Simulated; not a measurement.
The gradient vanishes at this geometry of [LaH4]− (point group Td).

```xyz
5

La     0.0000     0.0000     0.0000
H      1.8184     0.0000     1.2865
H      0.0000     1.8184    -1.2865
H     -1.8184     0.0000     1.2865
H      0.0000    -1.8184    -1.2865
```
Charge -1, spin multiplicity 1.

Q: Is this stationary point a minimum or a saddle point for PBE-D3(BJ)/def2-TZVPD with def2 ECPs, restricted? Give the evidence from the Hessian.

A: Minimum. Harmonic wavenumbers (cm⁻¹): 408, 408, 408, 468, 468, 1130 (the lowest ones). The finite-difference Hessian keeps the D3 coordination weights fixed. Spin–orbit coupling is left out, which matters for heavy atoms.
